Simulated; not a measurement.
Basis sets compared for Co(sacsac)3 (C15H21CoS6). Charge 0, multiplicity 1. Geometry PBE-D4/def2-SVP. The program on 2 threads of AMD EPYC 7R13 on a shared host and a share (18 GiB) of an NVIDIA H100 80GB HBM3; times are rough, and most runs start from earlier orbitals.

```xyz
43

Co   -0.0144    0.0412    0.0527
S    -0.2221    0.5692   -2.1195
C    -1.7969    0.9918   -2.6001
C    -1.9169    1.3007   -4.0778
C    -2.9709    1.0781   -1.8327
C    -3.2047    0.8609   -0.4636
C    -4.6292    1.0273    0.0231
S    -2.1152    0.4052    0.7570
H    -2.5226    2.2153   -4.2421
H    -0.9258    1.4353   -4.5506
H    -2.4322    0.4646   -4.5976
H    -3.8675    1.3752   -2.4050
H    -5.0475    1.9971   -0.3172
H    -4.6956    0.9769    1.1259
H    -5.2714    0.2250   -0.3997
S     2.0664   -0.6186   -0.4724
C     3.2288    0.6217   -0.4579
C     4.6148    0.1577   -0.8546
C     3.0765    1.9841   -0.1485
C     1.9499    2.7281    0.2434
C     2.1545    4.2111    0.4732
S     0.3488    2.2147    0.4842
H     5.3807    0.5689   -0.1653
H     4.6919   -0.9458   -0.8612
H     4.8580    0.5235   -1.8754
H     4.0072    2.5742   -0.2231
H     3.0104    4.3851    1.1579
H     1.2534    4.6894    0.8999
H     2.3936    4.7155   -0.4876
S    -0.6482   -2.0234   -0.5599
C    -0.5324   -3.1950    0.6665
C    -0.9292   -4.5852    0.2155
C    -0.1160   -3.0515    2.0009
C     0.3186   -1.9265    2.7232
C     0.7220   -2.1528    4.1655
S     0.4879   -0.3159    2.2115
H    -1.5730   -5.0775    0.9731
H    -1.4633   -4.5654   -0.7531
H    -0.0222   -5.2154    0.0919
H    -0.1355   -3.9876    2.5867
H    -0.0794   -2.6897    4.7143
H     0.9352   -1.2013    4.6873
H     1.6336   -2.7864    4.2112
```

The 6-31G sets use Cartesian d functions. B3LYP takes the VWN-RPA correlation. Single mean-field runs in def2-SVP, def2-TZVP are fitted with def2-universal-jkfit.

Binding counts from free atoms (Co quartet, S triplet, C triplet, H doublet) in the same basis, without a counterpoise term.

```tsv
level	functions	energy (Eh)	HOMO (eV)	LUMO (eV)	binding per atom (eV)	wall time
PBE-D4/def2-SVP	454	-4353.0242	-4.56	-2.89	4.57	4.1 s
B3LYP-D4/6-31G	284	-4355.8856	-5.42	-2.37	4.16	5.5 s
PBE0-D4/def2-SVP	454	-4353.2213	-5.57	-2.37	4.42	6 s
```

Q: Estimate the rows for PBE-D4/def2-TZVP, B3LYP-D4/def2-TZVP, PBE0-D4/def2-TZVP (with forces).

A: 
| level | functions | energy (Eh) | HOMO (eV) | LUMO (eV) | binding per atom (eV) | wall time |
| --- | --- | --- | --- | --- | --- | --- |
| PBE-D4/def2-TZVP | 858 | -4354.6761 | -4.75 | -3.04 | 4.51 | 8.5 s |
| B3LYP-D4/def2-TZVP | 858 | -4356.8171 | -5.50 | -2.58 | 4.32 | 7 s |
| PBE0-D4/def2-TZVP (with forces) | 858 | -4354.8451 | -5.66 | -2.46 | 4.37 | 11 s |
